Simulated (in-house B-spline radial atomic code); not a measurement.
# Removing one electron from Cn⁵²⁺

Closed shell [Kr] 4d10 4f14. Computed with a B-spline radial code for spherical atoms: Koopmans values of Dirac-Hartree-Fock plus a diagonal self-energy, in second order or with its direct term screened (direct RPA, with the hole-particle interaction, or full time-dependent Hartree-Fock), linearised in energy; no-pair Dirac-Coulomb Hamiltonian, finite nucleus. Shifts add to the Koopmans value (the ΔSCF shift is orbital relaxation alone); the final value takes TDHF screening with Breit and QED.

The configuration is carried over from the isoelectronic series.

Command:
```bash
python run_mb.py task.json out
```
Settings (nuclear radius in fm, box in bohr, cutoff in hartree):
```
basis_form          2
Z                   112
core_configuration  [Kr] 4d10 4f14
rms_radius          6.07159
mass_number         285
speed_of_light      137.036
box_radius          2.467
lmax                7
intervals           56
virtual_cutoff      50176.0
```

Time taken, with all properties: 58 s on 1 thread of Intel(R) Xeon(R) 6975P-C, on a shared host.

Energies in eV:

```json
{"subshell": "4f7/2", "Koopmans": "3044.67", "ΔSCF shift": "-4.152", "second order": "?", "direct RPA": "?", "hole-particle": "?", "TDHF": "?", "Breit + QED": "?", "final": "?"}
{"subshell": "4f5/2", "Koopmans": "3083.87", "ΔSCF shift": "-4.456", "second order": "-3.255", "direct RPA": "-1.943", "hole-particle": "-2.223", "TDHF": "-2.265", "Breit + QED": "-1.897", "final": "3079.71"}
```

Task: What does the self-energy do to 4f7/2?

Result: It shifts the removal energy by -2.934 eV in second order, -1.729 with direct RPA, -1.992 with the hole-particle term and -2.031 with TDHF screening (quasi-particle weight 0.996); Breit and QED add -1.161 eV. The final value is 3041.48 eV.
